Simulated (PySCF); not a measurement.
A species of formula C5H5BS has this rotational fingerprint, computed with PBE0-D3(BJ)/def2-SVP geometry optimisation, gas phase in PySCF:

- Rotational constants: A = 17153, B = 658.1, C = 636.4 MHz
- Dipole components: |μa| = 0.99 D, |μb| = 0.31 D, |μc| = 0.00 D
- Inertial defect: -3.25 u·Å²
- κ: -1.00

Question: Which candidate fits, each taken in the one conformer that was computed?
A. `[CH:1]#[C:2][C:3]#[C:4][BH:5][S:6][CH3:7]` with C4–B5–S6–C7 180°
B. `[CH:1]#[C:2][B:3]([C:4]#[CH:5])[S:6][CH3:7]` with C2–B3–S6–C7 0°
C. `[S:1]=[CH:2][C:3]1=[CH:4][CH:5]=[CH:6][BH:7]1` with S1–C2–C3–C4 180°

Answer: A. It is C#CC#CBSC, a near-prolate asymmetric top, point group Cs. The candidates at the same level (rigid rotor, commonest isotopes):

```json
{"SMILES": "S=CC1=CC=CB1", "A (MHz)": "7270", "B (MHz)": "1221", "C (MHz)": "1045", "μa (D)": "3.61", "μb (D)": "1.59", "μc (D)": "0.00", "Δ (u·Å²)": "0.00", "point group": "Cs", "rotor": "near-prolate asymmetric top"}
{"SMILES": "C#CC#CBSC", "A (MHz)": "17153", "B (MHz)": "658.1", "C (MHz)": "636.4", "μa (D)": "0.99", "μb (D)": "0.31", "μc (D)": "0.00", "Δ (u·Å²)": "-3.25", "point group": "Cs", "rotor": "near-prolate asymmetric top"}
{"SMILES": "C#CB(C#C)SC", "A (MHz)": "2643", "B (MHz)": "1751", "C (MHz)": "1060", "μa (D)": "1.26", "μb (D)": "0.96", "μc (D)": "0.01", "Δ (u·Å²)": "-3.23", "point group": "near Cs", "rotor": "asymmetric top"}
```

`S=CC1=CC=CB1` has B 86 % too high; `C#CB(C#C)SC` has B 166 % too high. In the right answer the mirror of this Cs structure is the ab plane, so μc vanishes by symmetry. No structure here is proved a minimum.

Timing: 3 timed runs behind this (PBE0-D3(BJ)/def2-SVP geometry optimisation; inputs of 12 atoms) took 30 to 57 s of wall time each, on one thread of Arm Neoverse V1 or Arm Neoverse V2. The hosts were shared with other jobs.
